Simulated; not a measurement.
The hafnium ion Hf+, 71 electrons, occupied as [Kr] 4d10 4f14 5s2 5p5 5d1 6s2 6p1 (not the ground configuration).

Calculated with a radial shooting solver on a logarithmic mesh with Libxc functionals: Dirac Kohn-Sham, PBEsol, spin-unpolarised, spherical densities, finite nucleus; open shells fill j = l - 1/2 first; Fermi nuclear charge, rms radius 5.347 fm.

Energy parts (eV):
| part | energy |
|---|---|
| total | -410604.91 |
| kinetic | 459092.77 |
| electron-nucleus | -1021477.44 |
| Hartree | 160064.26 |
| exchange-correlation | -8284.50 |

Orbitals (lengths in bohr, moments of r in powers of bohr; r(90%) holds 90 % of the orbital's charge):
orbital  occ.  eigenvalue (eV)   <1/r>      <r>  r(90%)  small-component weight
1s1/2       2        -65170.28   83.75  0.01900  0.0345                7.33e-02
2s1/2       2        -11152.65   20.30  0.07980   0.125                1.65e-02
2p1/2       2        -10655.57   20.28  0.06613   0.110                1.66e-02
2p3/2       4        -9464.438   17.23  0.07386   0.120                1.51e-02
3s1/2       2        -2553.094   7.447   0.2083   0.306                5.40e-03
3p1/2       2        -2332.087   7.365   0.1981   0.298                5.35e-03
3p3/2       4        -2076.851   6.579   0.2125   0.318                4.91e-03
3d3/2       4        -1701.595   6.471   0.1864   0.290                4.80e-03
3d5/2       6        -1645.902   6.283   0.1908   0.296                4.68e-03
4s1/2       2        -526.8568   3.123   0.4684   0.673                1.76e-03
4p1/2       2        -436.2524   3.013   0.4747   0.691                1.68e-03
4p3/2       4        -377.7937   2.738   0.5078   0.739                1.51e-03
4d3/2       4        -228.6328   2.519   0.5288   0.795                1.32e-03
4d5/2       6        -217.9288   2.452   0.5403   0.812                1.27e-03
5s1/2       2         -82.3981   1.195    1.124    1.62                3.80e-04
5p1/2       2         -56.2600   1.068    1.242    1.81                3.11e-04
5p3/2       3         -48.0522  0.9753    1.341    1.96                2.69e-04
4f5/2       6         -33.8050   1.942   0.6632    1.12                8.50e-04
4f7/2       8         -32.0476   1.913   0.6748    1.14                8.29e-04
5d3/2       1         -14.8837  0.6675    1.941    3.01                1.29e-04
5d5/2       0         -14.1772  0.6473    1.998    3.10                1.22e-04
6s1/2       2         -13.8913  0.4328    2.937    4.23                6.05e-05
6p1/2       1          -8.8603  0.3565    3.540    5.15                4.18e-05
6p3/2       0          -7.9630  0.3320    3.790    5.51                3.72e-05

The highest occupied level is 6p1/2 at -8.860 eV. The configuration is held as typed, so some empty levels lie below it. The density falls to 0.001 e/bohr^3 at r = 4.80 bohr.

Cost: the run behind this needed 0.19 s of wall time on one thread (processor not recorded).
